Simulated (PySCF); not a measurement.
Match the calculated data to a structure.

All candidates are C5H7FOSi2.

| technique | computed result |
| --- | --- |
| Rotational structure | rotational constants A, B, C: 2.376, 0.488, 0.447 GHz [GFN2-xTB] |
| 1H NMR | chemical shifts (computed TMS as zero) by class: 9.61 (1 H), 5.85 (1 H), 5.19 (1 H), 1.24 (2 H), 0.96 (2 H) ppm [GIAO PBE0/pcSseg-1] |
| UV, strongest line | among the 8 lowest singlet transitions: S3 at 5.37 eV (231 nm, f = 0.243) [TDDFT CAM-B3LYP/def2-SVPD] |
| Dipole | 3.77 D [CAM-B3LYP/def2-SVPD] |
| Polarisability | 112.0 au [CAM-B3LYP/def2-SVPD] |
| 13C NMR | chemical shifts (computed TMS as zero) by class: 181.3 (1 C), 110.7 (1 C), 106.6 (1 C), 13.5 (2 C) ppm [GIAO PBE0/pcSseg-1] |
| NMR, other nuclei | isotropic shieldings of nuclei other than C and H, by class: -426 (1 O), 356 (1 F), 320 (1 Si), 392 (1 Si) ppm [GIAO PBE0/pcSseg-1] |

Gas-phase values; electronic properties from PySCF, density fitting. Levels stand in brackets. Isolated species at its GFN2-xTB geometry, gas phase. Each NMR value is the plain mean over a class of atoms that symmetry, rotation or inversion makes alike.

Question: Which candidate is it?
A. `O=CC#C[Si@H]1C[Si@@H](F)C1`
B. `C#C[Si@](F)(C#CC)O[SiH3]`
C. `CC#C[Si@@H]1C[Si@@H](F)C1=O`

Answer: A. It is `O=CC#C[Si@H]1C[Si@@H](F)C1`. Numbering: `[O:1]=[CH:2][C:3]#[C:4][Si@H:5]1[CH2:6][Si@@H:7]([F:8])[CH2:9]1`. Its formula, C5H7FOSi2, gives 4 degrees of unsaturation: 1 ring and 3 π bonds in the structure found. 5 carbons fall into 4 classes; from least to most shielded: aldehyde carbon [C2] (181.3 ppm), alkyne carbon [C3] (110.7 ppm), alkyne carbon [C4] (106.6 ppm), ring sp3 carbon bound to silicon [C6/C9] (13.5 ppm, 2 C). Hydrogen classes from least to most shielded: 1 H on an aldehyde carbon, C2 (9.61 ppm), 1 H on a fluorine-bound silicon, Si7 (5.85 ppm), 1 H on an SiH silicon, Si5 (5.19 ppm), 2 H on 2 like atoms (sp3 carbon bound to silicon), C6/C9 (1.24 ppm), 2 H on 2 like atoms (sp3 carbon bound to silicon), C6/C9 (0.96 ppm). The other shieldings belong to: -426 ppm, aldehyde oxygen [O1]; 356 ppm, silicon-bound fluorine [F8]; 320 ppm, fluorine-bound silicon [Si7]; 392 ppm, SiH silicon [Si5]. By its constants the optimised geometry is an asymmetric top.

The others, at the same levels:
- `C#C[Si@](F)(C#CC)O[SiH3]` fails: it has 5 carbon classes against 4; its computed 13C shifts are 108.5 (1 C), 97.6 (1 C), 87.2 (1 C), 83.4 (1 C), 5.4 (1 C) ppm, 1H shifts are 5.21 (3 H), 2.07 (3 H), 1.73 (1 H) ppm and strongest line among the 8 lowest singlet transitions is S7 at 7.52 eV (165 nm, f = 0.018) (against S3 at 5.37 eV).
- `CC#C[Si@@H]1C[Si@@H](F)C1=O` fails: it has 5 carbon classes against 4; its computed 13C shifts are 313.0 (1 C), 119.5 (1 C), 79.9 (1 C), 8.6 (1 C), 6.1 (1 C) ppm, 1H shifts are 5.71 (1 H), 5.14 (1 H), 2.10 (3 H), 1.34 (1 H), 1.05 (1 H) ppm and strongest line among the 8 lowest singlet transitions is S2 at 5.01 eV (248 nm, f = 0.133) (against S3 at 5.37 eV).

Wall time of the runs with 16 atoms in the input: PBE0/pcSseg-1 NMR shielding (3 runs), 41 to 63 s each; TDDFT CAM-B3LYP/def2-SVPD (3 runs), 70 s to 1.7 min each. They ran on one thread of various Arm Neoverse processors. Each time covers all that its run computed. The hosts were shared with other jobs, which can slow a run.
